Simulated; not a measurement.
The gradient vanishes at this geometry of TeO(OH)2.

```xyz
6

Te    -0.9417     0.0000     0.3555
O     -0.7363     0.0000     2.1964
O     -0.7928     0.0000    -1.7105
H      0.1119     0.0000    -2.0817
O      1.0193     0.0000     0.1558
H      1.3396     0.0000     1.0845
```
Charge 0, spin multiplicity 1.

Task: Minimum or saddle, according to PBE-D3(BJ)/def2-TZVP with def2 ECPs, restricted?

Result: First-order saddle, 211i cm⁻¹. Vibrational wavenumbers (cm⁻¹): 211i, 208, 303, 472, 515, 579 (the lowest ones). The lowest imaginary mode moves mainly H4, O2. Stepping along it and relaxing lowers the energy by 1.45 eV: the bonds are kept, in a shape that is pyramidal, angles summing to 301° (that point against this one: O–Te 1.80/1.97 against 1.85/1.97/2.07 Å; sorted bond angles differing by up to 68°), and the point group is then Cs (minimum). The finite-difference Hessian keeps the D3 coordination weights fixed.
